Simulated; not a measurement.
The numbers below are computed, except where a source is named.
Eu+, configuration [Kr] 4d10 4f7 5s2 5p4 6s1 5d2 (not the ground configuration). Code: a radial shooting solver on a logarithmic mesh with Libxc functionals. Model: scalar-relativistic Kohn-Sham, PBE, spin-polarised, spherical densities, finite nucleus; open shells are filled with parallel spins first (spin-orbit coupling, left out, can overturn this in heavy ions); Fermi nuclear charge, rms radius 5.1115 fm.

Local quantities along the radius. ELF = 1/(1 + alpha^2) is the electron localisation function; alpha = (tau - tau_W)/tau_unif compares the Pauli kinetic energy density with that of the uniform gas (summed over spins); -r V(r) is the screened charge that the Kohn-Sham potential of spin up presents (atomic units); r v_xc is r times the local exchange-correlation potential of spin up (hartree bohr); s = |grad rho|/(2 (3 pi^2)^(1/3) rho^(4/3)) is the reduced gradient. tau is taken from the large components.

| r (bohr) | ELF | alpha | -r V(r) | r v_xc | s |
|---|---|---|---|---|---|
| 0.001078 | 0.999 | 0.02396 | 62.67 | -0.1197 | 0.8051 |
| 0.001255 | 0.999 | 0.02432 | 62.60 | -0.1273 | 0.7494 |
| 0.001462 | 0.999 | 0.02488 | 62.53 | -0.1366 | 0.7022 |
| 0.001701 | 0.999 | 0.02568 | 62.44 | -0.1477 | 0.6624 |
| 0.001981 | 0.999 | 0.02677 | 62.34 | -0.1608 | 0.6295 |
| 0.002306 | 0.999 | 0.02822 | 62.22 | -0.1758 | 0.6028 |
| 0.002684 | 0.999 | 0.03011 | 62.08 | -0.1929 | 0.5816 |
| 0.003125 | 0.999 | 0.03259 | 61.92 | -0.2122 | 0.5657 |
| 0.003638 | 0.999 | 0.03582 | 61.73 | -0.2336 | 0.5547 |
| 0.004235 | 0.998 | 0.04007 | 61.52 | -0.2572 | 0.5485 |
| 0.004931 | 0.998 | 0.04574 | 61.27 | -0.2828 | 0.5470 |
| 0.00574 | 0.997 | 0.05339 | 60.99 | -0.3103 | 0.5501 |
| 0.006682 | 0.996 | 0.06392 | 60.66 | -0.3391 | 0.5582 |
| 0.007779 | 0.994 | 0.07876 | 60.28 | -0.3689 | 0.5712 |
| 0.008984 | 0.990 | 0.09885 | 59.87 | -0.3973 | 0.5885 |
| 0.01046 | 0.983 | 0.1300 | 59.38 | -0.4266 | 0.6118 |
| 0.01218 | 0.969 | 0.1776 | 58.82 | -0.4541 | 0.6401 |
| 0.01418 | 0.940 | 0.2518 | 58.19 | -0.4786 | 0.6716 |
| 0.0165 | 0.880 | 0.3693 | 57.48 | -0.4992 | 0.7021 |
| 0.01921 | 0.766 | 0.5525 | 56.67 | -0.5154 | 0.7226 |
| 0.02236 | 0.599 | 0.8189 | 55.77 | -0.5276 | 0.7174 |
| 0.02604 | 0.434 | 1.142 | 54.76 | -0.5372 | 0.6662 |
| 0.03031 | 0.339 | 1.396 | 53.63 | -0.5490 | 0.5603 |
| 0.03529 | 0.334 | 1.412 | 52.38 | -0.5772 | 0.4269 |
| 0.04108 | 0.415 | 1.187 | 51.03 | -0.6360 | 0.3217 |
| 0.04782 | 0.553 | 0.8988 | 49.55 | -0.7158 | 0.2806 |
| 0.05567 | 0.679 | 0.6884 | 47.92 | -0.7944 | 0.2986 |
| 0.06481 | 0.741 | 0.5915 | 46.14 | -0.8564 | 0.3535 |
| 0.07545 | 0.728 | 0.6113 | 44.22 | -0.8937 | 0.4237 |
| 0.08784 | 0.627 | 0.7710 | 42.15 | -0.9039 | 0.4835 |
| 0.1023 | 0.459 | 1.086 | 39.94 | -0.8947 | 0.4889 |
| 0.119 | 0.345 | 1.379 | 37.61 | -0.8914 | 0.3984 |
| 0.1386 | 0.374 | 1.294 | 35.21 | -0.9496 | 0.2668 |
| 0.1613 | 0.531 | 0.9402 | 32.76 | -1.070 | 0.2159 |
| 0.1878 | 0.687 | 0.6742 | 30.25 | -1.178 | 0.2679 |
| 0.2187 | 0.746 | 0.5832 | 27.70 | -1.226 | 0.3819 |
| 0.2545 | 0.678 | 0.6887 | 25.15 | -1.197 | 0.5240 |
| 0.2963 | 0.436 | 1.138 | 22.61 | -1.108 | 0.6211 |
| 0.345 | 0.232 | 1.818 | 20.09 | -1.019 | 0.4934 |
| 0.4016 | 0.298 | 1.534 | 17.73 | -1.125 | 0.2221 |
| 0.4675 | 0.566 | 0.8753 | 15.45 | -1.294 | 0.1720 |
| 0.5443 | 0.720 | 0.6235 | 13.23 | -1.407 | 0.2771 |
| 0.6336 | 0.719 | 0.6256 | 11.17 | -1.426 | 0.4194 |
| 0.7377 | 0.609 | 0.8019 | 9.354 | -1.363 | 0.5595 |
| 0.8588 | 0.437 | 1.134 | 7.802 | -1.266 | 0.6492 |
| 0.9997 | 0.338 | 1.399 | 6.512 | -1.196 | 0.6289 |
| 1.155 | 0.376 | 1.290 | 5.523 | -1.192 | 0.5592 |
| 1.344 | 0.496 | 1.008 | 4.660 | -1.208 | 0.5615 |
| 1.565 | 0.563 | 0.8804 | 3.933 | -1.189 | 0.6632 |
| 1.822 | 0.519 | 0.9619 | 3.324 | -1.123 | 0.8194 |
| 2.121 | 0.403 | 1.217 | 2.830 | -1.029 | 0.9777 |
| 2.469 | 0.308 | 1.500 | 2.453 | -0.9389 | 1.085 |
| 2.874 | 0.291 | 1.562 | 2.185 | -0.8745 | 1.152 |
| 3.346 | 0.338 | 1.399 | 1.988 | -0.8160 | 1.294 |
| 3.895 | 0.393 | 1.242 | 1.801 | -0.7161 | 1.635 |
| 4.535 | 0.395 | 1.237 | 1.631 | -0.5947 | 2.263 |
| 5.279 | 0.320 | 1.458 | 1.531 | -0.5182 | 3.346 |
| 6.146 | 0.188 | 2.078 | 1.480 | -0.4765 | 5.345 |
| 7.154 | 0.069 | 3.675 | 1.393 | -0.3916 | 9.394 |
| 8.329 | 0.014 | 8.289 | 1.263 | -0.2625 | 18.30 |
| 9.696 | 0.002 | 24.39 | 1.147 | -0.1467 | 39.89 |

On this mesh the ELF has minima near r = 0.035, 0.12, 0.34, 1.00, 2.9 bohr, which separate the shells, and maxima near 0.065 (0.74), 0.22 (0.75), 0.54 (0.72), 1.6 (0.56), 4.5 (0.40).

The run behind this took 0.26 s of wall time on one thread of Arm Neoverse V2. The host was shared with other jobs.
